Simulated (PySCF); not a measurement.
Species: C6H8AlF3.
SMILES: `FC(F)=C([C@H]1[CH2][AlH][CH2]C1)F`

The closed-shell ground state was solved at several levels (PySCF, density fitting, gas phase, non-relativistic). Geometry: PBE0-D3(BJ)/def2-SVP, one conformer, isolated molecule.

```json
{"level": "PBE0/pcSseg-1", "basis functions": "217", "total energy (Eh)": "-774.6272", "HOMO (eV)": "-6.83", "LUMO (eV)": "-1.28", "gap (eV)": "5.55", "dipole (D)": "2.17"}
{"level": "PBE0/def2-SVPD", "basis functions": "277", "total energy (Eh)": "-774.2495", "HOMO (eV)": "-6.92", "LUMO (eV)": "-1.25", "gap (eV)": "5.67", "dipole (D)": "2.27"}
```

**Question.** Estimate the row for HF/pcSseg-1, a basis of 217 functions; the other rows only guide the guess.

**Answer.** Total energy -771.9457 Eh, HOMO -9.77 eV, LUMO 1.35 eV, gap 11.12 eV, dipole 2.72 D.

**Question.** Over all these levels, which gives the widest orbital gap and which the narrowest?

**Answer.** HF/pcSseg-1 (Hartree–Fock, all exact exchange) has the widest, 11.12 eV, and PBE0/pcSseg-1 (global hybrid, 25 % exact exchange) the narrowest, 5.55 eV. The two share the basis. From the narrowest to the widest the HOMO moves by -2.94 eV and the LUMO by +2.63 eV. The HOMO need not be the same orbital at Hartree–Fock and at DFT levels.

**Question.** How far do the dipole and the HOMO energy spread over the levels?

**Answer.** The dipole runs from 2.17 to 2.72 D (mean 2.38 D) and the HOMO from -9.77 to -6.83 eV.

Wall-clock times with 18 atoms in the input: HF/pcSseg-1 NMR shielding, 19 s; PBE0/pcSseg-1 NMR shielding, 38 s; TDDFT PBE0/def2-SVPD, 4.9 min. They ran on one thread of Arm Neoverse V2. This isn't a like-for-like benchmark. The hosts were shared, so the times are rough.
